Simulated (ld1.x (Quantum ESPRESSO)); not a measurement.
PBE PAW dataset for Tc, scalar-relativistic all-electron reference.

ld1.x (Quantum ESPRESSO) 7.5 input, shortened:

```
&input
   title='Tc', zed=43., rel=1, dft='PBE', iswitch=3,
   config='[Kr] 4d5 5s2 5p0'
 /
 &inputp
   pseudotype=3, lpaw=.true., tm=.true., lloc=-1, rcloc=2.15,
   nlcc=.true., new_core_ps=.true., rcore=0.90,
   which_augfun='BESSEL', rmatch_augfun=1.15
 /
6
5S  1  0   2.00   0.00  2.05  2.35  0.0
5S  1  0   0.00   0.05  2.05  2.35  0.0
4P  2  1   6.00   0.00  1.55  1.85  0.0
5P  3  1   0.00   0.00  1.55  1.85  0.0
4D  3  2   5.00   0.00  1.35  1.55  0.0
4D  3  2   0.00   3.35  1.35  1.55  0.0
 &test
   configts(1)='4p6 4d5 5s2 5p0'
 /
```

All-electron outer shells of the reference configuration (PBE, scalar-relativistic, ld1.x):

| shell | level (eV) | outermost node (bohr) | outermost maximum (bohr) |
| --- | --- | --- | --- |
| 3d | -249.88 | – | 0.31 |
| 4s | -73.38 | 0.50 | 0.95 |
| 4p | -45.34 | 0.51 | 1.03 |
| 4d | -6.66 | 0.50 | 1.27 |
| 5s | -5.04 | 1.28 | 2.72 |
| 5p | -1.40 | 1.45 | 3.67 |

Q: Does the generator finish with these settings?

A: No. ld1.x (Quantum ESPRESSO) 7.5 stopped with "run_pseudo: Errors in PS-KS equation": the pseudo-atom solver did not find the valence states with the expected number of nodes, which is the usual sign of a ghost state. Before that it printed "Warning: n=1, l=0 expected 0 nodes, found 1".

Cost: the run behind this lasted 1.5 s of wall time on one thread (processor not recorded).
